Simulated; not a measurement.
Results of a calculation; reference values are marked as such.
Species: the polonium ion Po31+. Configuration: [Kr] 4d10 4f7. Level of theory: scalar-relativistic Kohn-Sham, SCAN, spin-polarised, spherical densities, finite nucleus; open shells are filled with parallel spins first (spin-orbit coupling, left out, can overturn this in heavy ions); meta-GGA in the generalised Kohn-Sham scheme; Fermi nuclear charge, rms radius 5.5628 fm (a radial shooting solver on a logarithmic mesh with Libxc functionals).

Unscreened Slater integrals over Kohn-Sham orbitals (cm^-1). They are taken over the spin-up orbitals.

integral,value
"F0(4f,4f)",537360
"F2(4f,4f)",283320
"F4(4f,4f)",184530
"F6(4f,4f)",134900
"F0(4f,4d)",520010
"F2(4f,4d)",260610
"F4(4f,4d)",169620
"G1(4f,4d)",277990
"G3(4f,4d)",188380
"G5(4f,4d)",137400
"F0(4f,4p)",525220
"F2(4f,4p)",267120
"G2(4f,4p)",219810
"G4(4f,4p)",159130
"F0(4f,4s)",540120
"G3(4f,4s)",195580
"F0(4d,4d)",511890
"F2(4d,4d)",261820
"F4(4d,4d)",177620
"F0(4d,4p)",516170
"F2(4d,4p)",265770
"G1(4d,4p)",333320
"G3(4d,4p)",212260
"F0(4d,4s)",529040
"G2(4d,4s)",265040
"F0(4p,4p)",521680
"F2(4p,4p)",272920
"F0(4p,4s)",534710
"G1(4p,4s)",361100
"F0(4s,4s)",549260

Derived for the open shells (J is the average intra-shell exchange parameter used in DFT+U). 4f: F4/F2 = 0.651, F6/F2 = 0.476, J = (286 F2 + 195 F4 + 250 F6)/6435 = 23420 cm^-1.

Timing: the calculation behind this took 0.19 s of wall time on one thread (processor not recorded).
